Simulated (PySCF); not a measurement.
Numbering as in the mapped SMILES `[CH3:1][N+:2]([CH3:3])([CH3:4])[AlH2-:5][Cl:6]`. Hydrogens are named by the atom that carries them.

Theoretical values (PySCF): geometry from PBE0-D3(BJ)/def2-SVP, shieldings: GIAO KT2/pcSseg-1. No relativistic terms, isolated molecule, single conformer, averaged over atoms made equivalent by symmetry, fast rotation or ring inversion.

Referencing at the same level of theory: $^{13}$C (σref 183.22), $^{1}$H (σref 31.18) against TMS; NH3 for $^{15}$N (σref 264.30); AlH4- for $^{27}$Al (σref 497.73); HCl for $^{35}$Cl (σref 942.74).

| atoms | nucleus | count | δ (ppm) |
| --- | --- | --- | --- |
| N2 | $^{15}$N | 1 | 51.8 |
| Cl6 | $^{35}$Cl | 1 | ? |
| Al5 | $^{27}$Al | 1 | 80.9 |
| C1/C3/C4 | $^{13}$C | 3 | ? |
| H(C1)/H(C3)/H(C4) | $^{1}$H | 9 | 2.46 |
| H(Al5) | $^{1}$H | 2 | 4.23 |

Complete the table.

Results:


- C1/C3/C4: 47.2 ppm, methyl carbon bonded to N; deshielded by the electronegative neighbour
- Cl6: -25 ppm, chlorine bonded to Al

Hydrides on Al or Ga are broadened by the quadrupolar metal nucleus. Shifts are as computed. Against solution values, carbons near 30 ppm lie about +2 ppm off and those near 130 ppm about -5 ppm. Of 1211 compounds with measured shifts, 218 miss one by over three times the rms of a fit or turn the order of signals round; such compounds aren't used in these exercises. Experimental scales use liquid or dissolved standards, which lie at an offset from isolated NH3 (liquid NH3: subtract about 20 ppm).

Time and hardware: the KT2/pcSseg-1 NMR shielding run behind this (17 atoms in its input) took 30 s of wall time on one thread (processor not recorded).
